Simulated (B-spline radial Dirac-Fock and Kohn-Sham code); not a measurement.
Calculated with a B-spline atomic structure program, using relaxed Dirac-Fock hole states (ΔSCF) with Breit and QED corrections and a finite nucleus. No correlation.

Question: An atom or ion in its tabulated ground configuration has these computed binding energies (the last is its least bound level). Which is it?

```csv
level,binding energy (eV)
1s,132200.9
2s,30772.8
2p1/2,29982.3
3s,12178.5
3p,11064.1
```

Answer: Am⁷⁸⁺: Z = 95 with 17 electrons, [Ne] 3s2 3p5. The hydrogen-like estimate √(E/Ry) = 98.6 for the K level lies 3.6 above Z (screening lowers it, relativity raises it); the outermost level, at 11064.1 eV, points to the charge.

Question: Identify the element and charge state from the binding energies below (tabulated ground configuration; the least bound level is included).

```tsv
level	binding energy (eV)
2p3/2	6217.1
3p3/2	1495.6
3d3/2	1203.6
4s	552.3
4p3/2	464.5
4d3/2	353.2
4d5/2	349.3
```

Answer: Pr¹³⁺: Z = 59 with 46 electrons, [Kr] 4d10.

Question: An atom or ion in its tabulated ground configuration has these computed binding energies (the last is its least bound level). Which is it?

```csv
level,binding energy (eV)
L3,9108.9
M1,2567.9
M2,2341.9
N2,562.1
O1,196.7
"O2,3",165.5
"N6,7",162.9
```

Answer: Yb⁹⁺: Z = 70 with 61 electrons, [Kr] 4d10 4f12 5s2 5p1.

Question: An atom or ion in its tabulated ground configuration has these computed binding energies (the last is its least bound level). Which is it?

```tsv
level	binding energy (eV)
K	15724.0
L1	3593.1
L2,3	3490.2
```

Answer: Br³⁰⁺: Z = 35 with 5 electrons, [He] 2s2 2p1. The hydrogen-like estimate √(E/Ry) = 34.0 for the K level lies 1.0 below Z; the outermost level, at 3490.2 eV, points to the charge.
